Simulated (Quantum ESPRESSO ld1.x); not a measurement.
All-electron atom: Fr XIV in [Xe] 4f14 5d6.

All-electron calculation, non-relativistic Kohn-Sham, LDA (Slater exchange, VWN5 correlation), spin-unpolarised, spherical densities, point nucleus; relativity is left out, which matters for an element this heavy. Program: ld1.x of Quantum ESPRESSO 7.5.

Energy parts (Ry):
| part | energy |
|---|---|
| total | -44839.7678 |
| kinetic | 44827.2167 |
| electron-nucleus | -105320.6040 |
| Hartree | 16414.5851 |
| exchange-correlation | -760.9657 |

Orbitals (lengths in bohr, moments of r in powers of bohr; r(90%) holds 90 % of the orbital's charge):
| orbital | occ. | eigenvalue (Ry) | <r> | r(90%) | <1/r> | <r^4> |
|---|---|---|---|---|---|---|
| 1s | 2 | -6583.1157 | 0.01740 | 0.0309 | 86.40 | 4.115e-07 |
| 2s | 2 | -1139.9701 | 0.07297 | 0.112 | 20.43 | 0.00006503 |
| 2p | 6 | -1101.3615 | 0.06156 | 0.0993 | 20.48 | 0.00004042 |
| 3s | 2 | -292.2180 | 0.1826 | 0.266 | 7.998 | 0.002134 |
| 3p | 6 | -273.5263 | 0.1734 | 0.258 | 7.963 | 0.001862 |
| 3d | 10 | -238.5212 | 0.1506 | 0.232 | 7.908 | 0.001205 |
| 4s | 2 | -81.7839 | 0.3939 | 0.561 | 3.578 | 0.04330 |
| 4p | 6 | -73.3569 | 0.3944 | 0.568 | 3.500 | 0.04516 |
| 4d | 10 | -57.6852 | 0.3935 | 0.582 | 3.341 | 0.04876 |
| 4f | 14 | -36.1536 | 0.3871 | 0.602 | 3.079 | 0.05573 |
| 5s | 2 | -28.1956 | 0.8145 | 1.14 | 1.657 | 0.7539 |
| 5p | 6 | -24.9966 | 0.8488 | 1.20 | 1.576 | 0.9055 |
| 5d | 6 | -19.4042 | 0.9345 | 1.34 | 1.405 | 1.384 |
| 6s | 0 | -13.6068 | 1.514 | 2.09 | 0.8796 | 8.581 |
| 6p | 0 | -12.3394 | 1.595 | 2.21 | 0.8342 | 10.69 |

The highest occupied level is 5d at -264.01 eV. For comparison, the ionisation energy in NIST's Atomic Spectra Database is 269 eV (theoretical). In exact Kohn-Sham theory the highest level is minus the ionisation energy, but local and semilocal functionals leave it too shallow, through self-interaction and a potential that decays too fast; potentials with the right tail come closer. The density falls to 0.001 e/bohr^3 at r = 2.13 bohr.

Beside tabulated values, note that spin-unpolarised runs miss the spin-polarisation part of the exchange energy of open shells.

Time and hardware: the calculation behind this took 1.1 s of wall time on one thread (processor not recorded).
